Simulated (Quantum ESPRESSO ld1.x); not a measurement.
Input (ld1.x (Quantum ESPRESSO 7.5)):

```
 &input
    atom='Rn',
    iswitch=1,
    rel=2,
    dft='PW91',
    config='[He] 2s2 2p1 3s0 3p0',
    rel_dist='average',
    verbosity='high',
    lsmall=.true.,
    prefix='ld1',
    max_out_wfc=37,
    file_charge='ld1.rho',
 /
```

Output:

```
     Program LD1 v.7.5 starts

     --------------------------- All-electron run ----------------------------

     dirac relativistic calculation

     atomic number is 86.00
     dft =PW91   lsd =0 sic =0 latt =0  beta=0.20 tr2=1.0E-14
     Exchange-correlation= PW91
                           (   1   4   2   2   0   0   0)
     mesh =2133 r(mesh) =  99.64887 a.u. xmin = -8.00 dx = 0.00800
     1 Ry =  13.60569312 eV, c = 137.03599908

     n l j   nl                  e(Ry)          e(Ha)          e(eV)
     Spin orbit split results
     1 0 0.5 1S 1( 2.00)   -8012.723382640   -4006.361691320-109018.6554236
     2 0 0.5 2S 1( 2.00)   -1986.510924791    -993.255462395 -27027.8580282
     2 1 0.5 2P 1( 0.33)   -1962.192573685    -981.096286842 -26696.9900058
     2 1 1.5 2P 1( 0.67)   -1739.900841785    -869.950420892 -23672.5569178
     3 0 0.5 3S 1( 0.00)    -842.288804661    -421.144402331 -11459.9229972
     3 1 0.5 3P 1( 0.00)    -834.546528239    -417.273264120 -11354.5839601
     3 1 1.5 3P 1( 0.00)    -769.629548031    -384.814774015 -10471.3434489
     Averaged results
     1 0     1S 1( 2.00)   -8012.723382640   -4006.361691320-109018.6554236
     2 0     2S 1( 2.00)   -1986.510924791    -993.255462395 -27027.8580282
     2 1     2P 1( 1.00)   -1813.998085751    -906.999042876 -24680.7012804
     3 0     3S 1( 0.00)    -842.288804661    -421.144402331 -11459.9229972
     3 1     3P 1( 0.00)    -791.268541434    -395.634270717 -10765.7569526

     final scf error:  3.5E-15 reached in  15 iterations

     Etot =  -22421.049253 Ry,  -11210.524626 Ha, -305053.915632 eV

     Ekin =   28796.249685 Ry,   14398.124842 Ha,  391792.936302 eV
     Encl =  -51683.374445 Ry,  -25841.687222 Ha, -703188.132258 eV
     Eh   =     662.838121 Ry,     331.419061 Ha,    9018.372070 eV
     Exc  =    -196.762614 Ry,     -98.381307 Ha,   -2677.091746 eV

     normalization and overlap integrals

     s(1S/1S) =  1.000000  <r> =   0.0150  <r2> =    0.0003  r(max) =   0.0091
     LC norm =  0.89039473 + SC norm =  0.10960527 =  1.00000000
     s(1S/2S) = -0.000000
     s(1S/3S) = -0.000000
     s(2S/2S) =  1.000000  <r> =   0.0603  <r2> =    0.0044  r(max) =   0.0523
     LC norm =  0.97281946 + SC norm =  0.02718054 =  1.00000000
     s(2S/3S) =  0.000000
     s(2P/2P) =  1.000000  <r> =   0.0489  <r2> =    0.0030  r(max) =   0.0383
     LC norm =  0.97296171 + SC norm =  0.02703829 =  1.00000000
     s(2P/3P) =  0.000000
     s(2P/2P) =  1.000000  <r> =   0.0576  <r2> =    0.0040  r(max) =   0.0457
     LC norm =  0.97615268 + SC norm =  0.02384732 =  1.00000000
     s(2P/3P) =  0.000000
     s(3S/3S) =  1.000000  <r> =   0.1431  <r2> =    0.0235  r(max) =   0.1377
     LC norm =  0.98854993 + SC norm =  0.01145007 =  1.00000000
     s(3P/3P) =  1.000000  <r> =   0.1322  <r2> =    0.0204  r(max) =   0.1261
     LC norm =  0.98862393 + SC norm =  0.01137607 =  1.00000000
     s(3P/3P) =  1.000000  <r> =   0.1448  <r2> =    0.0243  r(max) =   0.1389
     LC norm =  0.98953065 + SC norm =  0.01046935 =  1.00000000

     LC charge =  4.70151740 + SC charge =  0.29848260 =  5.00000000

     ------------------------ End of All-electron run ------------------------
```

Run on one thread of a shared host, so times are rough (Intel(R) Xeon(R) Processor @ 2.60GHz): 0.54 s of CPU time, 0.57 s wall, 15 iterations on 2133 mesh points.
